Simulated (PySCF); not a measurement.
Method: TPSSh-D3(BJ)/def2-TZVP // PBE0-D3(BJ)/def2-SVP (PySCF).

```python
import json, numpy as np
from pyscf import gto, dft
from fastk import lowrank_exchange
atoms = """
B      1.690901    -1.366885     0.904892
C      1.074490    -0.706779    -0.362442
C      1.313451     0.794550    -0.535118
C      0.369221     1.582384     0.367183
C     -1.089731     1.228680     0.104855
C     -1.326039    -0.284816     0.226663
C     -2.721168    -0.625198    -0.041506
N     -3.824282    -0.890034    -0.271859
C     -0.373665    -1.073748    -0.685977
H      2.685074    -0.899133     1.414090
H      1.251887    -2.411747     1.333247
H      1.735562    -1.258165    -1.081603
H      2.359934     1.046846    -0.304793
H      1.136812     1.088743    -1.585422
H      0.614876     1.366629     1.423716
H      0.515686     2.665596     0.231788
H     -1.755315     1.766937     0.796888
H     -1.371944     1.543886    -0.914462
H     -1.124595    -0.586637     1.272449
H     -0.545733    -2.152852    -0.557953
H     -0.615419    -0.828254    -1.734633
"""
def scf(charge, spin, dm0=None):
    mol = gto.M(atom=atoms, basis='def2-tzvp', ecp={}, charge=charge, spin=spin, verbose=4, max_memory=5040)
    mf = dft.KS(mol, xc='tpssh').density_fit(auxbasis="def2-universal-jkfit")
    mf.disp = 'd3bj'
    mf.grids.level = 3
    mf.conv_tol = 1e-8
    mf.max_cycle = 60
    mf.kernel(dm0)
    if not mf.converged:
        mf = mf.newton().run(mf.mo_coeff, mf.mo_occ).undo_soscf()
    return mf
mf = scf(0, 0)
lowrank_exchange(mf)  # same exchange matrices as the stock routine, built faster for response steps
e, occ = np.ravel(mf.mo_energy), np.ravel(mf.mo_occ)
ev = 27.211386245988
occupied, empty = np.sort(e[occ > 0]) * ev, np.sort(e[occ == 0]) * ev
print("highest occupied levels (eV):", np.round(occupied[-6:], 3))
print("lowest empty levels (eV):", np.round(empty[:6], 3))
res = dict(converged=bool(mf.converged), energy=mf.e_tot, dispersion=float(mf.get_dispersion()) if mf.do_disp() else 0.0, nlc=bool(mf.do_nlc()), nao=mf.mol.nao, cycles=mf.cycles,
           occupied=occupied[-8:].tolist(), empty=empty[:8].tolist(), dipole=mf.dip_moment().tolist(), s2=float(mf.spin_square()[0]),
           mulliken=mf.mulliken_pop(verbose=3)[1].tolist(), meta_lowdin=mf.mulliken_meta(verbose=3)[1].tolist())
mf.grids = dft.gen_grid.Grids(mf.mol).set(level=2).build()  # coarser grid for the response steps
for singlet, n in ((True, 6), (False, 3)):
    td = mf.TDA(); td.singlet = singlet; td.nstates = n; td.conv_tol = 1e-4; td.kernel(); td.analyze(verbose=3)
    res["singlets" if singlet else "triplets"] = dict(e=(td.e * ev).tolist(), converged=np.ravel(td.converged).tolist(), f=td.oscillator_strength().tolist() if singlet else None)
dm = mf.make_rdm1()
res["vertical"] = []
for charge, spin in [(1, 1)]:
    ion = scf(charge, spin, np.array([dm / 2, dm / 2]) if dm.ndim == 2 else dm.sum(0))
    res["vertical"].append(dict(charge=charge, spin=spin, energy=ion.e_tot, converged=bool(ion.converged), s2=float(ion.spin_square()[0]), homo=float(np.ravel(ion.mo_energy)[np.ravel(ion.mo_occ) > 0].max() * ev)))
json.dump(res, open("result.json", "w"))
```

Output (fastk is a local helper that only speeds up exchange builds; the second block of atomic charges is the meta-Löwdin one):

```
nuclear repulsion = 421.759490275375
number of shells = 147
number of NR pGTOs = 510
number of NR cGTOs = 351
basis = def2-tzvp
ecp = {}

******** <class 'pyscf.df.df_jk.DFRKS'> ********
method = DFRKS
initial guess = minao
damping factor = 0
level_shift factor = 0
DIIS = <class 'pyscf.scf.diis.CDIIS'>
diis_start_cycle = 1
diis_space = 8
diis_damp = 0
SCF conv_tol = 1e-08
SCF conv_tol_grad = None
SCF max_cycles = 60
direct_scf = False
XC library pyscf.dft.libxc version 7.1.2
    S. Lehtola, C. Steigemann, M. J. T. Oliveira, and M. A. L. Marques,  SoftwareX 7, 1–5 (2018)
XC functionals = tpssh
    V. N. Staroverov, G. E. Scuseria, J. Tao, and J. P. Perdew,  J. Chem. Phys. 119, 12129 (2003)
radial grids:
    Treutler-Ahlrichs [JCP 102, 346 (1995); DOI:10.1063/1.469408] (M4) radial grids

becke partition: Becke, JCP 88, 2547 (1988); DOI:10.1063/1.454033
grids dens level: 3
symmetrized grids: False
small_rho_cutoff = 0
Initial guess from minao.
tot grids = 244472
******** <class 'pyscf.df.df.DF'> ********
auxbasis = def2-universal-jkfit
Calc dispersion correction with DFTD3.
Parameters: xc=tpssh, version=d3bj, atm=False
init E= -354.384017059915
  HOMO = -0.341004071459822  LUMO = -0.126016156026104  gap/eV = 5.85012
cycle= 1 E= -353.633823266993  delta_E= 0.75  |g|= 0.579  |ddm|=  3.4
  HOMO = -0.228339304165527  LUMO = -0.0506152788282463  gap/eV = 4.83612
cycle= 2 E= -353.435453972255  delta_E= 0.198  |g|=  1.1  |ddm|= 2.93
  HOMO = -0.280206663493589  LUMO = -0.0635313301505356  gap/eV = 5.89604
cycle= 3 E= -353.699497752163  delta_E= -0.264  |g|= 0.287  |ddm|= 2.36
  HOMO = -0.299321651903003  LUMO = -0.0753832231934517  gap/eV = 6.09368
cycle= 4 E= -353.716711124176  delta_E= -0.0172  |g|= 0.0883  |ddm|= 0.282
  HOMO = -0.295586516116784  LUMO = -0.0742639508689908  gap/eV = 6.02249
cycle= 5 E= -353.718472823364  delta_E= -0.00176  |g|= 0.0234  |ddm|= 0.125
  HOMO = -0.29553949527128  LUMO = -0.0737340281873902  gap/eV = 6.03563
cycle= 6 E= -353.718606076631  delta_E= -0.000133  |g|= 0.00348  |ddm|= 0.0431
  HOMO = -0.295551176024818  LUMO = -0.0736558918751946  gap/eV = 6.03808
cycle= 7 E= -353.718608843378  delta_E= -2.77e-06  |g|= 0.000849  |ddm|= 0.00618
  HOMO = -0.295597891174695  LUMO = -0.0736786275886967  gap/eV = 6.03873
cycle= 8 E= -353.718609000211  delta_E= -1.57e-07  |g|= 0.000305  |ddm|= 0.000997
  HOMO = -0.295580186692062  LUMO = -0.0736650796323204  gap/eV = 6.03862
cycle= 9 E= -353.718609023228  delta_E= -2.3e-08  |g|= 7.31e-05  |ddm|= 0.000428
  HOMO = -0.295581334713894  LUMO = -0.073666149592313  gap/eV = 6.03862
cycle= 10 E= -353.71860902461  delta_E= -1.38e-09  |g|= 1.29e-05  |ddm|= 0.000116
  HOMO = -0.295582210508498  LUMO = -0.0736675146286903  gap/eV = 6.03861
Extra cycle  E= -353.718609024576  delta_E= 3.47e-11  |g|= 1.82e-05  |ddm|= 3.87e-05
converged SCF energy = -353.718609024576
highest occupied levels (eV): [-9.084 -8.8   -8.549 -8.32  -8.177 -8.043]
lowest empty levels (eV): [-2.005  0.37   0.529  0.59   0.979  1.365]
Calc dispersion correction with DFTD3.
Parameters: xc=tpssh, version=d3bj, atm=False
Dipole moment(X, Y, Z, Debye):  4.04322,  1.42190, -0.00036
 ** Mulliken atomic charges  **
charge of    0B =     -0.13077
charge of    1C =      0.02054
charge of    2C =     -0.16145
charge of    3C =     -0.17321
charge of    4C =     -0.18619
charge of    5C =      0.04087
charge of    6C =     -0.27498
charge of    7N =      0.01758
charge of    8C =     -0.20419
charge of    9H =      0.01777
charge of   10H =      0.01912
charge of   11H =      0.07516
charge of   12H =      0.10958
charge of   13H =      0.08599
charge of   14H =      0.09401
charge of   15H =      0.10796
charge of   16H =      0.11785
charge of   17H =      0.09981
charge of   18H =      0.09509
charge of   19H =      0.12543
charge of   20H =      0.10403
 ** Mulliken atomic charges  **
charge of    0B =      0.02748
charge of    1C =     -0.17106
charge of    2C =     -0.17987
charge of    3C =     -0.18143
charge of    4C =     -0.17810
charge of    5C =     -0.08081
charge of    6C =      0.09600
charge of    7N =     -0.23655
charge of    8C =     -0.17371
charge of    9H =     -0.00042
charge of   10H =     -0.00089
charge of   11H =      0.14018
charge of   12H =      0.10325
charge of   13H =      0.09046
charge of   14H =      0.09098
charge of   15H =      0.10676
charge of   16H =      0.11068
charge of   17H =      0.10295
charge of   18H =      0.12358
charge of   19H =      0.11081
charge of   20H =      0.09970
tot grids = 165120

******** <class 'pyscf.tdscf.rks.TDA'> for <class 'pyscf.df.df_jk.DFRKS'> ********
nstates = 6 singlet
deg_eia_thresh = 1.000e-03
wfnsym = None
conv_tol = 0.0001
eigh lindep = 1e-12
eigh level_shift = 0
eigh max_cycle = 100

Excitation energies (eV)
[5.50129077 5.72661236 5.87983581 6.08543455 6.39003886 6.59811642]

** Singlet excitation energies and oscillator strengths **
Excited State   1:      5.50129 eV    225.37 nm  f=0.0099
Excited State   2:      5.72661 eV    216.51 nm  f=0.0021
Excited State   3:      5.87984 eV    210.86 nm  f=0.0157
Excited State   4:      6.08543 eV    203.74 nm  f=0.0189
Excited State   5:      6.39004 eV    194.03 nm  f=0.0021
Excited State   6:      6.59812 eV    187.91 nm  f=0.0082

******** <class 'pyscf.tdscf.rks.TDA'> for <class 'pyscf.df.df_jk.DFRKS'> ********
nstates = 3 triplet
deg_eia_thresh = 1.000e-03
wfnsym = None
conv_tol = 0.0001
eigh lindep = 1e-12
eigh level_shift = 0
eigh max_cycle = 100

Excitation energies (eV)
[4.88655441 5.28464093 5.67831424]

** Triplet excitation energies and oscillator strengths **
Excited State   1:      4.88655 eV    253.73 nm  f=0.0000
Excited State   2:      5.28464 eV    234.61 nm  f=0.0000
Excited State   3:      5.67831 eV    218.35 nm  f=0.0000

nuclear repulsion = 421.759490275375
number of shells = 147
number of NR pGTOs = 510
number of NR cGTOs = 351
basis = def2-tzvp
ecp = {}

******** <class 'pyscf.df.df_jk.DFUKS'> ********
method = DFUKS
initial guess = minao
damping factor = 0
level_shift factor = 0
DIIS = <class 'pyscf.scf.diis.CDIIS'>
diis_start_cycle = 1
diis_space = 8
diis_damp = 0
SCF conv_tol = 1e-08
SCF conv_tol_grad = None
SCF max_cycles = 60
direct_scf = False
number electrons alpha = 33  beta = 32
XC library pyscf.dft.libxc version 7.1.2
    S. Lehtola, C. Steigemann, M. J. T. Oliveira, and M. A. L. Marques,  SoftwareX 7, 1–5 (2018)
XC functionals = tpssh
    V. N. Staroverov, G. E. Scuseria, J. Tao, and J. P. Perdew,  J. Chem. Phys. 119, 12129 (2003)
radial grids:
    Treutler-Ahlrichs [JCP 102, 346 (1995); DOI:10.1063/1.469408] (M4) radial grids

becke partition: Becke, JCP 88, 2547 (1988); DOI:10.1063/1.454033
grids dens level: 3
symmetrized grids: False
small_rho_cutoff = 0
tot grids = 244472
******** <class 'pyscf.df.df.DF'> ********
auxbasis = def2-universal-jkfit
Calc dispersion correction with DFTD3.
Parameters: xc=tpssh, version=d3bj, atm=False
init E= -353.718609024576
  alpha nocc = 33  HOMO = -0.295581859635408  LUMO = -0.0736665438391633
  beta  nocc = 32  HOMO = -0.300511937320293  LUMO = -0.295581859635408

WARN: HOMO -0.295581859635408 >= LUMO -0.295581859635408

cycle= 1 E= -353.31411657824  delta_E= 0.404  |g|= 0.207  |ddm|= 0.469
  alpha nocc = 33  HOMO = -0.494457526393277  LUMO = -0.305220069924253
  beta  nocc = 32  HOMO = -0.493350517635887  LUMO = -0.482351096963236
  HOMO = -0.493350517636  LUMO = -0.482351096963  gap/eV = 0.29931
cycle= 2 E= -353.163951985588  delta_E= 0.15  |g|= 0.508  |ddm|= 0.794
  alpha nocc = 33  HOMO = -0.493813039366912  LUMO = -0.252460507732774
  beta  nocc = 32  HOMO = -0.489252102923988  LUMO = -0.468613438084956
  HOMO = -0.489252102924  LUMO = -0.468613438085  gap/eV = 0.56161
cycle= 3 E= -353.30934847581  delta_E= -0.145  |g|= 0.225  |ddm|= 0.653
  alpha nocc = 33  HOMO = -0.487414971897962  LUMO = -0.252969460640722
  beta  nocc = 32  HOMO = -0.476977014277931  LUMO = -0.459726373612977
  HOMO = -0.476977014278  LUMO = -0.459726373613  gap/eV = 0.46941
cycle= 4 E= -353.342815313648  delta_E= -0.0335  |g|= 0.0569  |ddm|= 0.356
  alpha nocc = 33  HOMO = -0.485175081945326  LUMO = -0.24630068302435
  beta  nocc = 32  HOMO = -0.474668351555039  LUMO = -0.454563249183684
  HOMO = -0.474668351555  LUMO = -0.454563249184  gap/eV = 0.54709
cycle= 5 E= -353.344377688903  delta_E= -0.00156  |g|= 0.0251  |ddm|= 0.0571
  alpha nocc = 33  HOMO = -0.484473895087038  LUMO = -0.245238756922282
  beta  nocc = 32  HOMO = -0.475073828051483  LUMO = -0.452411657364731
  HOMO = -0.475073828051  LUMO = -0.452411657365  gap/eV = 0.61667
cycle= 6 E= -353.344660016095  delta_E= -0.000282  |g|= 0.0108  |ddm|= 0.0279
  alpha nocc = 33  HOMO = -0.484394110250798  LUMO = -0.245694657289725
  beta  nocc = 32  HOMO = -0.475094228890984  LUMO = -0.452142231665476
  HOMO = -0.475094228891  LUMO = -0.452142231665  gap/eV = 0.62456
cycle= 7 E= -353.344714546089  delta_E= -5.45e-05  |g|= 0.00807  |ddm|= 0.0205
  alpha nocc = 33  HOMO = -0.484680285519466  LUMO = -0.245355082926812
  beta  nocc = 32  HOMO = -0.47528602790022  LUMO = -0.452128125139957
  HOMO = -0.4752860279  LUMO = -0.45212812514  gap/eV = 0.63016
cycle= 8 E= -353.344752662902  delta_E= -3.81e-05  |g|= 0.00487  |ddm|= 0.00775
  alpha nocc = 33  HOMO = -0.484718794741891  LUMO = -0.24510001369436
  beta  nocc = 32  HOMO = -0.475306003906962  LUMO = -0.451994191970877
  HOMO = -0.475306003907  LUMO = -0.451994191971  gap/eV = 0.63435
cycle= 9 E= -353.344768337835  delta_E= -1.57e-05  |g|= 0.00411  |ddm|= 0.0101
  alpha nocc = 33  HOMO = -0.484862273785943  LUMO = -0.244719156407054
  beta  nocc = 32  HOMO = -0.475368174637082  LUMO = -0.451961328756656
  HOMO = -0.475368174637  LUMO = -0.451961328757  gap/eV = 0.63693
cycle= 10 E= -353.344781731503  delta_E= -1.34e-05  |g|= 0.00187  |ddm|= 0.00486
  alpha nocc = 33  HOMO = -0.48489611258649  LUMO = -0.24448621643975
  beta  nocc = 32  HOMO = -0.475332894804017  LUMO = -0.4518368964793
  HOMO = -0.475332894804  LUMO = -0.451836896479  gap/eV = 0.63936
cycle= 11 E= -353.344788655127  delta_E= -6.92e-06  |g|= 0.00104  |ddm|= 0.0078
  alpha nocc = 33  HOMO = -0.484988128267542  LUMO = -0.244417452200507
  beta  nocc = 32  HOMO = -0.475391467107357  LUMO = -0.451904512859491
  HOMO = -0.475391467107  LUMO = -0.451904512859  gap/eV = 0.63911
cycle= 12 E= -353.3447903966  delta_E= -1.74e-06  |g|= 0.000899  |ddm|= 0.0031
  alpha nocc = 33  HOMO = -0.485066383502736  LUMO = -0.244254415412049
  beta  nocc = 32  HOMO = -0.475402988210304  LUMO = -0.451883091835642
  HOMO = -0.47540298821  LUMO = -0.451883091836  gap/eV = 0.64001
cycle= 13 E= -353.3447933296  delta_E= -2.93e-06  |g|= 0.000327  |ddm|= 0.00598
  alpha nocc = 33  HOMO = -0.485124591134517  LUMO = -0.244181747143321
  beta  nocc = 32  HOMO = -0.475389183585801  LUMO = -0.451871196676032
  HOMO = -0.475389183586  LUMO = -0.451871196676  gap/eV = 0.63996
cycle= 14 E= -353.344794822193  delta_E= -1.49e-06  |g|= 0.000262  |ddm|= 0.00556
  alpha nocc = 33  HOMO = -0.485155551828243  LUMO = -0.244205616245903
  beta  nocc = 32  HOMO = -0.475360492669741  LUMO = -0.45187547577507
  HOMO = -0.47536049267  LUMO = -0.451875475775  gap/eV = 0.63906
cycle= 15 E= -353.344795338754  delta_E= -5.17e-07  |g|= 0.000324  |ddm|= 0.00371
  alpha nocc = 33  HOMO = -0.485192077577311  LUMO = -0.244148284398566
  beta  nocc = 32  HOMO = -0.475369794427178  LUMO = -0.45187043094405
  HOMO = -0.475369794427  LUMO = -0.451870430944  gap/eV = 0.63945
cycle= 16 E= -353.34479557998  delta_E= -2.41e-07  |g|= 9.04e-05  |ddm|= 0.00269
  alpha nocc = 33  HOMO = -0.485195630813091  LUMO = -0.244144750734131
  beta  nocc = 32  HOMO = -0.475358150572622  LUMO = -0.451866684177217
  HOMO = -0.475358150573  LUMO = -0.451866684177  gap/eV = 0.63924
cycle= 17 E= -353.344795600938  delta_E= -2.1e-08  |g|= 5.29e-05  |ddm|= 0.000748
  alpha nocc = 33  HOMO = -0.485200372818265  LUMO = -0.244142318067041
  beta  nocc = 32  HOMO = -0.475356637454923  LUMO = -0.451866657392159
  HOMO = -0.475356637455  LUMO = -0.451866657392  gap/eV = 0.63919
cycle= 18 E= -353.344795602639  delta_E= -1.7e-09  |g|= 5.2e-05  |ddm|= 0.000346
  alpha nocc = 33  HOMO = -0.485202190967323  LUMO = -0.244140381020685
  beta  nocc = 32  HOMO = -0.475359648369412  LUMO = -0.451868377500352
  HOMO = -0.475359648369  LUMO = -0.4518683775  gap/eV = 0.63923
Extra cycle  E= -353.344795582528  delta_E= 2.01e-08  |g|= 0.000189  |ddm|= 0.000245
converged SCF energy = -353.344795582528  <S^2> = 0.75360024  2S+1 = 2.003597
```

Cost: roughly 40 core-minutes.
